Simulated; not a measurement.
Stepwise reaction of `C[SiH](C)S[SiH2]Cl` with hydrogen, as a gas-phase model of exchange steps in deposition or etching. ΔE in kJ/mol.

Computed with an electronic-structure code on PBE0-D4/def2-TZVP structures; ΔE is electronic, products minus reactants. CBS: MP2 limit from def2 TZ/QZ plus the TZ coupled-cluster correction, frozen cores. This one scheme is used for every species. Functionals use def2-TZVPP. B3LYP here is the variant with VWN-RPA as its local correlation; programs differ in this. Each species was taken in one conformer, which may not be the lowest.

| step | reaction | PBE-D4 | B3LYP-D4 | ωB97M-V | CCSD(T)/CBS |
| --- | --- | --- | --- | --- | --- |
| 1 | `C[SiH](C)S[SiH2]Cl` + H₂ → `C[SiH2]S[SiH2]Cl` + CH₄ | -11.7 | -14.4 | -13.7 | -14.0 |
| 2 | `C[SiH2]S[SiH2]Cl` + H₂ → `[SiH3]S[SiH2]Cl` + CH₄ | -21.6 | -28.0 | -23.6 | -23.3 |

**Question.** By hand: ΔE of the 2 steps together at CCSD(T)/CBS.

**Answer.** (-14.0) + (-23.3) = -37.3 kJ/mol, or -18.6 kJ/mol a step.

In ΔE each step is lower than the one before. All are downhill at CCSD(T)/CBS. PBE-D4 differs from CCSD(T)/CBS by 1.7 to 2.3 kJ/mol a step. Isolated molecules leave out the surface, adducts and barriers. Largest T1 diagnostic: 0.011.

Wall-clock times of runs on species here (2 to 15 atoms): B97M-V/def2-TZVPP single point (2 runs), 0.15 to 1 s each on 2 threads; PBE0-D4/def2-TZVP relaxation (5 runs), 0.15 to 54 s each on 2 to 4 threads, plus one NVIDIA H100 GPU for one of the runs. They ran on AMD EPYC 7R13 or Intel Xeon 6975P-C (where recorded). Some hosts and some GPUs were shared, and the program was a development build.
